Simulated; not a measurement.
Ag tetraazaporphyrin (C₁₆H₈AgN₈). Total charge 0; doublet. Geometry PBE-D4/def2-SVP.

```tsv
atom	x (Å)	y (Å)	z (Å)
C1	-2.392	0.471	-3.486
C2	-2.157	1.794	-3.200
C3	-1.393	1.844	-1.952
N4	-0.928	2.963	-1.383
C5	-0.124	3.005	-0.313
C6	0.262	4.229	0.395
C7	1.029	3.856	1.472
C8	1.149	2.397	1.444
N9	1.776	1.662	2.367
C10	1.796	0.325	2.413
C11	2.392	-0.471	3.486
C12	2.157	-1.794	3.200
C13	1.393	-1.844	1.952
N14	0.928	-2.963	1.383
C15	0.124	-3.006	0.313
C16	-0.261	-4.229	-0.395
C17	-1.028	-3.856	-1.472
C18	-1.149	-2.397	-1.444
N19	-1.776	-1.662	-2.367
C20	-1.797	-0.325	-2.413
N21	-1.242	0.553	-1.510
N22	-0.470	-1.950	-0.333
N23	1.242	-0.553	1.510
N24	0.469	1.950	0.333
H25	-2.929	0.037	-4.338
H26	-2.433	2.683	-3.779
H27	-0.063	5.232	0.094
H28	1.494	4.489	2.237
H29	2.928	-0.037	4.338
H30	2.433	-2.683	3.778
H31	0.063	-5.232	-0.095
H32	-1.493	-4.488	-2.238
Ag33	0.000	0.000	0.000
```

In the def2 sets Ag takes a core potential; there is no spin–orbit coupling. Single mean-field runs in def2-SVP, def2-TZVP are fitted with def2-universal-jkfit.

Q: Estimate the α-spin orbital energies around the gap (eV) with PBE-D4/def2-SVP, PBE-D4/def2-TZVP, BLYP-D4/def2-SVP, r2SCAN-D4/def2-SVP, PBE0-D4/def2-TZVP.

A: 
```csv
orbital,PBE-D4/def2-SVP,PBE-D4/def2-TZVP,BLYP-D4/def2-SVP,r2SCAN-D4/def2-SVP,PBE0-D4/def2-TZVP
HOMO−5,-6.57,-6.67,-6.34,-6.90,-7.76
HOMO−4,-6.46,-6.50,-6.19,-6.71,-7.59
HOMO−3,-6.44,-6.49,-6.18,-6.70,-7.58
HOMO−2,-6.07,-6.23,-5.87,-6.46,-7.56
HOMO−1,-5.75,-5.78,-5.48,-5.90,-6.25
HOMO,-4.20,-4.27,-3.96,-4.40,-5.46
LUMO,-3.88,-3.94,-3.62,-3.91,-3.39
LUMO+1,-3.83,-3.89,-3.57,-3.91,-3.38
LUMO+2,-2.54,-2.61,-2.30,-2.51,-1.72
LUMO+3,-0.67,-0.77,-0.45,-0.50,0.33
LUMO+4,-0.05,-0.20,0.04,0.17,0.69
LUMO+5,-0.04,-0.18,0.17,0.20,0.80
β HOMO,-5.70,-5.73,-5.44,-5.85,-6.24
β LUMO,-3.89,-3.96,-3.64,-3.92,-3.41
```

Wall times with 33 atoms in the input: BLYP-D4/def2-SVP single point, 19 s; PBE-D4/def2-SVP single point, 19 s; r2SCAN-D4/def2-SVP single point, 38 s; PBE-D4/def2-TZVP single point, 59 s; PBE0-D4/def2-TZVP single point, 2.5 min. They ran on 8 threads of AMD EPYC 7R43. Launch command: `dft run in.yaml --threads 8 --pin off --events-out ev --progress --plain --max-ram 19148MiB`. This isn't a like-for-like benchmark. The hosts were shared, and the program was a development build.
